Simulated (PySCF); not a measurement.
Isomers C$_{6}$H$_{6}$NOP:

A. `CC(=O)c1ccpcn1`
B. `n1c(C(C)=O)pccc1`
C. `CC(=O)c1cncpc1`
D. `C(c1pcc(C)nc1)=O`
E. SMILES C(C)(=O)c1cnccp1
F. `CC(=O)c1cpccn1`

Spectrum 1. 1H NMR (400 MHz, computed): δ 10.80 (m, 1H), 10.01 (m, 1H), 8.71 (m, 1H), 2.96 (s, 3H). 13C{1H} NMR (computed): δ 207.5 (C), 190.1 (CH), 177.6 (CH), 151.7 (C), 125.5 (CH), 30.5 (CH3).

Spectrum 2. 1H NMR (400 MHz, computed): δ 9.70 (m, 1H), 9.32 (m, 1H), 9.18 (m, 1H), 2.72 (s, 3H). 13C{1H} NMR (computed): δ 201.6 (C), 167.5 (C), 162.2 (CH), 158.3 (CH), 157.6 (CH), 26.7 (CH3).

Spectrum 3. 1H NMR (400 MHz, computed): δ 10.14 (m, 1H), 9.43 (m, 1H), 9.15 (m, 1H), 2.96 (s, 3H). 13C{1H} NMR (computed): δ 206.0 (C), 162.2 (CH), 156.4 (CH), 156.3 (CH), 154.8 (C), 29.8 (CH3).

Spectrum 4. 1H NMR (400 MHz, computed): δ 10.92 (m, 1H), 10.82 (m, 1H), 9.69 (m, 1H), 2.76 (s, 3H). 13C{1H} NMR (computed): δ 199.2 (C), 196.4 (CH), 177.7 (CH), 152.4 (CH), 130.5 (C), 28.3 (CH3).

Spectrum 5. 1H NMR (400 MHz, computed): δ 10.30 (m, 1H), 9.40 (m, 1H), 9.13 (m, 1H), 2.93 (s, 3H). 13C{1H} NMR (computed): δ 195.8 (CH), 169.6 (C), 162.6 (C), 162.5 (CH), 160.1 (CH), 31.8 (CH3).

Spectrum 6. 1H NMR (400 MHz, computed): δ 9.95 (m, 1H), 9.09 (m, 1H), 7.67 (m, 1H), 2.80 (s, 3H). 13C{1H} NMR (computed): δ 206.6 (C), 197.9 (C), 180.2 (CH), 150.5 (CH), 129.8 (CH), 26.7 (CH3).

[PySCF 2.14.0 with density-fitted response routines: coordinates at the GFN2-xTB level; PBE0/pcSseg-1 with gauge-including orbitals; equivalent nuclei averaged; isolated molecule; single conformer; non-relativistic]

Scale: 1H (σ = 31.72 ppm), 13C (σ = 186.93 ppm) vs TMS (reference shieldings calculated alike). Splittings of carbon signals by F and P are missing where no couplings were computed. Where no couplings were computed, multiplicities follow the n + 1 count of equivalent neighbours, and m marks all less simple cases (inequivalent or close neighbours, rings, F or P nearby). Shifts are as computed. Against solution values, carbons near 30 ppm lie about +3 ppm off and those near 130 ppm about +5 ppm. Of 1211 compounds with measured shifts, 218 miss one by over three times the rms of a fit or turn the order of signals round; such compounds aren't used in these exercises.

Which spectrum belongs to which compound?

Results:

1–A, 2–E, 3–F, 4–C, 5–D, 6–B.

- Spectrum 1 (A): 6 13C signals; δC 207.5 is a ketone carbonyl carbon; δC 190.1 is an aromatic CH next to a ring nitrogen.
- Spectrum 2 (E): 6 13C signals; δC 201.6 is a ketone carbonyl carbon; δC 158.3 is an aromatic CH next to a ring nitrogen.
- Spectrum 3 (F): 6 13C signals; δC 206.0 is a ketone carbonyl carbon; δC 156.3 is an aromatic CH next to a ring nitrogen.
- Spectrum 4 (C): 6 13C signals; δC 199.2 is a ketone carbonyl carbon; δC 196.4 is an aromatic CH next to a ring nitrogen.
- Spectrum 5 (D): 6 13C signals; δC 195.8 is an aldehyde carbonyl carbon; δC 162.5 is an aromatic CH next to a ring nitrogen.
- Spectrum 6 (B): 6 13C signals; δC 206.6 is a ketone carbonyl carbon; δC 150.5 is an aromatic CH next to a ring nitrogen.

Timing: 6 timed runs behind this (PBE0/pcSseg-1 NMR shielding; inputs of 15 atoms) took 31 to 94 s of wall time each (median 43 s), on one thread of Arm Neoverse N1 or Arm Neoverse V1 (where recorded). Some hosts were shared with other jobs, which can slow a run.
